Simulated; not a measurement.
Harmonic frequencies (cm⁻¹) at PBE0-D4/def2-TZVP from the program: 77, 332, 359, 364, 393, 533, 671, 713, 717, 820, 872, 878, 926, 976, 992, 1023, 1060, 1101, 1109, 1159, 1251, 1263, 1598, 1620, 2531, 2545, 3528, 3529, 3632, 3632.

**Question.** Which molecule is it?
A. `[BH2-]1[SH+][BH2-][SH+]1`
B. `F[B@H-]1[NH2+][B@@H-](F)[NH2+]1`
C. `[CH3][Ga@-]1([Cl])[Cl+][Ga@@-]([CH3])([Cl])[Cl+]1`
D. `F[B@H-]1[OH+][B@@H-](F)[OH+]1`

**Answer.** B.

Wall times of runs on species here: PBE0-D4/def2-TZVP vibrational analysis (4 runs), 60 s to 4.1 min each. They ran on 2 to 4 threads of Arm Neoverse V1 or Arm Neoverse V2 (where recorded), plus one NVIDIA H100 GPU for one of the runs. Some shared hosts and GPUs; development build.
